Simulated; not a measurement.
Species: neutral tennessine. Configuration: [Rn] 5f14 6d10 7s1.5 7p5 7d0.5 (fractional occupations, a model configuration). Calculated with a radial shooting solver on a logarithmic mesh with Libxc functionals: scalar-relativistic Kohn-Sham, r2SCAN, spin-polarised, spherical densities, finite nucleus; open shells are filled with parallel spins first (spin-orbit coupling, left out, can overturn this in heavy ions); meta-GGA in the generalised Kohn-Sham scheme; Fermi nuclear charge, rms radius 6.13 fm (estimated from 0.836 A^(1/3) + 0.57 fm).

Local quantities along the radius. ELF = 1/(1 + alpha^2) is the electron localisation function; alpha = (tau - tau_W)/tau_unif compares the Pauli kinetic energy density with that of the uniform gas (summed over spins). tau is taken from the large components.

```
   r/bohr * ELF (the largest magnitude, 1, reaches the edge; | marks zero)
0.0004298 |                                                      *
0.0005166 |                                                      *
 0.000621 |                                                      *
0.0007464 |                                                      *
0.0008972 |                                                      *
 0.001078 |                                                      *
 0.001296 |                                                      *
 0.001558 |                                                      *
 0.001873 |                                                      *
 0.002251 |                                                      *
 0.002706 |                                                      *
 0.003253 |                                                      *
  0.00391 |                                                     *
   0.0047 |                                                    *
 0.005649 |                                                 *
 0.006791 |                                           *
 0.008162 |                                 *
 0.009811 |                      *
  0.01179 |                 *
  0.01418 |                   *
  0.01704 |                          *
  0.02048 |                                   *
  0.02462 |                                        *
  0.02959 |                                        *
  0.03557 |                                   *
  0.04276 |                        *
  0.05139 |                  *
  0.06178 |                       *
  0.07426 |                                 *
  0.08926 |                                     *
   0.1073 |                               *
    0.129 |                   *
   0.1538 |                    *
   0.1848 |                                *
   0.2222 |                                     *
   0.2671 |                              *
    0.321 |                *
   0.3859 |                     *
   0.4638 |                                  *
   0.5575 |                                 *
   0.6702 |                         *
   0.8056 |                       *
   0.9683 |                            *
    1.164 |                              *
    1.399 |                           *
    1.682 |                      *
    2.021 |                       *
     2.43 |                            *
    2.921 |                                *
    3.511 |                             *
     4.22 |                  *
    5.072 |   *
    6.097 *
    7.329 *
    8.809 |*
    10.59 |*
    12.73 |*
     15.3 | *
    18.39 |*
     22.1 |*
    26.57 *
    31.94 *
```

On this mesh the ELF has minima near r = 0.012, 0.051, 0.13, 0.32, 0.81, 1.7 bohr, which separate the shells, and maxima near 0.030 (0.75), 0.089 (0.69), 0.22 (0.70), 0.46 (0.63), 1.2 (0.57), 2.9 (0.59).

The run behind this took 0.49 s on one thread of Arm Neoverse N1. The host was shared with other jobs, which can slow a run.
